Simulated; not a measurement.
Question: The berkelium ion Bk+ is in [Rn] 5f9 7s1. Method: scalar-relativistic Kohn-Sham, BLYP, spin-polarised, spherical densities, finite nucleus; Fermi nuclear charge, rms radius of each element as measured or else 0.836 A^(1/3) + 0.57 fm; computed with a radial shooting solver on a logarithmic mesh with Libxc functionals. Open shells are filled with parallel spins first. One electron is removed from 5f, 7s, 6p, 6s in turn, with full relaxation. Which removal costs least, and what does each cost?

Answer: 7s 12.512 eV; 5f 14.429 eV; 6p 34.173 eV; 6s 64.971 eV. The 7s electron leaves first.

Timing: 5 timed runs behind this took 0.38 to 0.4 s of wall time each (median 0.39 s), on one thread (processor not recorded).
